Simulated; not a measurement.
Reaction (redistribution): `BCl` + `BN(C)B(C)F` → `CB(F)BCl` + `BNC`

Gas-phase electronic energies from the program, PBE0-D4/def2-TZVP geometries. CCSD(T)/CBS is the MP2 limit (def2-TZVPP, def2-QZVPP) plus CCSD(T) − MP2 in def2-TZVPP, frozen cores. This one scheme is used for every species. Each species was taken in one conformer, which may not be the lowest.

| species | CCSD(T)/CBS(def2) energy (Eh) |
| --- | --- |
| `BCl` | -485.78909 |
| `BN(C)B(C)F` | -285.13931 |
| `CB(F)BCl` | -649.69946 |
| `BNC` | -121.18426 |

Problem. Work out ΔE.

Solution. ΔE = (-649.69946) + (-121.18426) − (-485.78909) − (-285.13931) = 0.04468 Eh = +28.0 kcal/mol.

Largest T1 diagnostic among the species: 0.013.

At CCSD(T), def2-SVP lies +1.2 kcal/mol from the extrapolated value and def2-TZVPP +0.4 kcal/mol. From r2SCAN to r2SCAN0 (25 % exact exchange), in def2-TZVPP and without D4, ΔE moves by +1.0 kcal/mol. The D4 term adds +1.3 kcal/mol with B3LYP and +0.7 kcal/mol with PBE0; it sums over pairs of atoms, weighted by their polarisabilities, and B3LYP, whose exchange is more repulsive, gets the larger term.

B3LYP here is the variant with VWN-RPA as its local correlation; programs differ in this.

Wall-clock times of runs on species here (4 to 14 atoms): PBE0-D4/def2-TZVPP single point (4 runs), 0.55 to 4.8 s each; PBE0-D4/def2-TZVP vibrational analysis (4 runs), 3.1 s to 4.3 min each. They ran on 2 to 4 threads of Arm Neoverse V1 or Arm Neoverse V2 (where recorded). Some hosts were shared, so the times are rough. The program was a development build.
